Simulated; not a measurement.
Geometry optimisation, DFT PBE, scalar-relativistic, plane waves, PAW.

The input (input.yaml):

```yaml
crystal:
  lattice:
    - [7.67918, 0.0, 0.0]
    - [0.0, 7.67918, 0.0]
    - [0.0, 0.0, 17.2555]
  atoms:
    - { symbol: H, position: [0.409392, 0.0, 0.0579525] }
    - { symbol: H, position: [0.090608, 0.0, 0.0579525] }
    - { symbol: H, position: [0.909392, 0.0, 0.0579525] }
    - { symbol: H, position: [0.590608, 0.0, 0.0579525] }
    - { symbol: H, position: [0.409392, 0.5, 0.0579525] }
    - { symbol: H, position: [0.090608, 0.5, 0.0579525] }
    - { symbol: H, position: [0.909392, 0.5, 0.0579525] }
    - { symbol: H, position: [0.590608, 0.5, 0.0579525] }
    - { symbol: Si, position: [0.25, 0.0, 0.1081105] }
    - { symbol: Si, position: [0.75, 0.0, 0.1081105] }
    - { symbol: Si, position: [0.25, 0.5, 0.1081105] }
    - { symbol: Si, position: [0.75, 0.5, 0.1081105] }
    - { symbol: Si, position: [0.25, 0.25, 0.186781] }
    - { symbol: Si, position: [0.75, 0.25, 0.186781] }
    - { symbol: Si, position: [0.25, 0.75, 0.186781] }
    - { symbol: Si, position: [0.75, 0.75, 0.186781] }
    - { symbol: Si, position: [0.0, 0.25, 0.2654516] }
    - { symbol: Si, position: [0.5, 0.25, 0.2654516] }
    - { symbol: Si, position: [0.0, 0.75, 0.2654516] }
    - { symbol: Si, position: [0.5, 0.75, 0.2654516] }
    - { symbol: Si, position: [0.0, 0.0, 0.3441222] }
    - { symbol: Si, position: [0.5, 0.0, 0.3441222] }
    - { symbol: Si, position: [0.0, 0.5, 0.3441222] }
    - { symbol: Si, position: [0.5, 0.5, 0.3441222] }
    - { symbol: Si, position: [0.25, 0.0969069, 0.4204746] }
    - { symbol: Si, position: [0.75, 0.0969069, 0.4204746] }
    - { symbol: Si, position: [0.25, 0.4030931, 0.3996117] }
    - { symbol: Si, position: [0.75, 0.4030931, 0.3996117] }
    - { symbol: O, position: [0.4351898, 0.1833379, 0.473791], spin: 1.0 }
magnetization:
  spin_polarized: true
basis:
  ecutwfc: 420.0
kpoints:
  mp_grid: { grid: [2, 2, 1] }
hamiltonian:
  xc: pbe
  pseudopotentials: { kind: paw, paw: { folder: soft_1 } }
scf:
  occupations: { method: fermi_dirac, width: 0.05 }
  lower_state_search: "off"
relax:
  f_tol: 0.03
  max_steps: 60
  adjacent_minimum: "off"
  constraints: [{ sites: [0, 1, 2, 3, 4, 5, 6, 7, 8, 9, 10, 11] }]
```

Run as:

```bash
$ dft run input.yaml --threads 2 --pin off --max-ram 5120MiB --backend cpu --events-out ev --progress --plain --runs-dir out
```

Problem. Where does it end, and by what steps?

Solution. The run converged. Limits of this set-up: coarse k mesh, thin slab, slab without dipole correction. After 12 steps the energy has fallen by 2.910 eV; O29 moved furthest, 1.49 Å. Joined: Si27–O29 (2.55 → 1.72 Å).

| step | energy less start (eV) | largest force component (eV/Å) | accepted |
| --- | --- | --- | --- |
| 0 | 0.0000 | 3.032 | yes |
| 1 | -0.7015 | 1.881 | yes |
| 2 | -0.9147 | 1.947 | yes |
| 3 | -1.2084 | 1.680 | yes |
| 4 | -1.5687 | 1.616 | yes |
| 5 | -1.9664 | 1.568 | yes |
| 6 | -2.4708 | 1.125 | yes |
| 7 | -2.6943 | 1.252 | yes |
| 8 | -2.8472 | 0.702 | yes |
| 9 | -2.8008 | 0.766 | no |
| 10 | -2.9017 | 0.181 | yes |
| 11 | -2.9065 | 0.071 | yes |
| 12 | -2.9101 | 0.027 | yes |

```xyz
29
Lattice="7.6792 0.0000 0.0000 0.0000 7.6792 0.0000 0.0000 0.0000 17.2555" Properties=species:S:1:pos:R:3
H 3.144 0.000 1.000
H 0.696 0.000 1.000
H 6.983 0.000 1.000
H 4.535 0.000 1.000
H 3.144 3.840 1.000
H 0.696 3.840 1.000
H 6.983 3.840 1.000
H 4.535 3.840 1.000
Si 1.920 0.000 1.866
Si 5.759 0.000 1.866
Si 1.920 3.840 1.866
Si 5.759 3.840 1.866
Si 1.919 1.921 3.185
Si 5.759 1.921 3.153
Si 1.920 5.762 3.288
Si 5.759 5.752 3.243
Si -0.017 1.880 4.498
Si 3.855 1.880 4.496
Si -0.032 5.787 4.673
Si 3.871 5.786 4.673
Si -0.157 0.073 6.006
Si 3.993 0.073 6.006
Si -0.040 3.784 5.958
Si 3.881 3.781 5.954
Si 1.918 0.644 6.897
Si 5.757 0.500 7.563
Si 1.921 2.902 6.815
Si 5.761 2.692 6.742
O 1.918 1.851 8.171
```

Whether the end is a true minimum wasn't checked by a vibrational analysis.

Time of the run: 8 min on 2 threads of Arm Neoverse V1 (shared host), peak memory 1.6 GiB.
